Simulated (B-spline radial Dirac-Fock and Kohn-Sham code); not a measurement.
Widths and yields of inner-shell holes in Rf⁷⁺

System: the Rf⁷⁺ ion, [Rn] 5f11 (tabulated as the ground configuration, which this calculation does not bear out).

The run's input, task.json:

```json
{"items": [{
  "Z": 104,
  "q": 7,
  "cfg": [[1, 0, 2], [2, 0, 2], [2, 1, 6], [3, 0, 2], [3, 1, 6], [3, 2, 10], [4, 0, 2], [4, 1, 6], [4, 2, 10], [4, 3, 14], [5, 0, 2], [5, 1, 6], [5, 2, 10], [5, 3, 11], [6, 0, 2], [6, 1, 6]],
  "A": 267,
  "rrms": 5.9532,
  "do": ["binding", "quiet", "decay"],
  "holes": ["K", "L1", "L2", "L3", "M1", "M2", "M3", "M4", "M5", "N1", "N2", "N3", "N4", "N5", "N6", "N7"]
}]}
```

Launch: `python xray_run.py task.json out`

These are calculated numbers from a radial finite-basis atomic code; the model is independent-particle radiative and Coulomb Auger rates from relativistic LDA hole-state orbitals, with Dirac-Fock energies.

Partial widths are in eV. Coster-Kronig decay leaves a hole in the same principal shell; its rates are the weakest part of the model, often 1.5 to 2.5 times too large and more for N holes. Holes without an open Auger channel, or with an unreliable SCF state, are not listed.

```csv
hole,radiative,Auger,Coster-Kronig,total,fluorescence yield,lifetime (fs)
K,148,2.67,0,150,0.982,0.00438
L1,4.71,2.43,11.5,18.6,0.253,0.0353
L2,7.81,3.18,2.57,13.6,0.576,0.0485
L3,6.33,5.31,0,11.6,0.544,0.0565
M1,0.258,1.97,17.8,20.0,0.0129,0.0329
M2,0.259,2.05,14.0,16.3,0.0159,0.0404
M3,0.294,3.21,9.61,13.1,0.0224,0.0502
M4,0.410,4.43,0.277,5.12,0.0802,0.129
M5,0.372,4.80,0,5.18,0.0719,0.127
N1,0.0197,0.701,12.0,12.7,0.00155,0.0519
N2,0.0224,0.751,9.60,10.4,0.00216,0.0635
N3,0.0146,0.895,8.05,8.96,0.00163,0.0735
N4,0.0104,1.04,4.66,5.71,0.00182,0.115
N5,0.00811,1.18,4.28,5.46,0.00149,0.121
```
